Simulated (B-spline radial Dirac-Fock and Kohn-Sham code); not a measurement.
## Magnetic form factor of the 3d shell of Cm⁷³⁺

System: curium as Cm⁷³⁺, [Ar] 3d5.

Calculated with a radial finite-basis atomic code, using configuration-average Dirac-Fock orbitals. ⟨j_K⟩ is the integral of the 3d radial density with the spherical Bessel function j_K(4πsr), s = sin θ/λ.

| s (Å⁻¹) | ⟨j0⟩ | ⟨j2⟩ | ⟨j4⟩ |
| --- | --- | --- | --- |
| 0 | 1.0000 | 0.0000 | 0.0000 |
| 0.07 | 0.9994 | 0.0003 | 0.0000 |
| 0.08 | 0.9992 | 0.0003 | 0.0000 |
| 0.1 | 0.9987 | 0.0005 | 0.0000 |
| 0.11 | 0.9984 | 0.0006 | 0.0000 |
| 0.13 | 0.9978 | 0.0009 | 0.0000 |
| 0.16 | 0.9967 | 0.0013 | 0.0000 |
| 0.18 | 0.9958 | 0.0017 | 0.0000 |
| 0.22 | 0.9938 | 0.0025 | 0.0000 |
| 0.26 | 0.9913 | 0.0035 | 0.0000 |
| 0.3 | 0.9884 | 0.0046 | 0.0000 |
| 0.36 | 0.9834 | 0.0066 | 0.0000 |
| 0.42 | 0.9775 | 0.0090 | 0.0000 |
| 0.5 | 0.9682 | 0.0126 | 0.0001 |
| 0.59 | 0.9560 | 0.0174 | 0.0001 |
| 0.7 | 0.9386 | 0.0242 | 0.0002 |
| 0.82 | 0.9168 | 0.0327 | 0.0005 |
| 0.97 | 0.8855 | 0.0446 | 0.0009 |
| 1.14 | 0.8454 | 0.0596 | 0.0016 |
| 1.35 | 0.7901 | 0.0797 | 0.0030 |
| 1.59 | 0.7212 | 0.1038 | 0.0055 |

Radial moments of the shell: ⟨r²⟩ = 0.01753, ⟨r⁴⟩ = 0.0005147, ⟨r⁶⟩ = 2.276e-05 in powers of bohr.
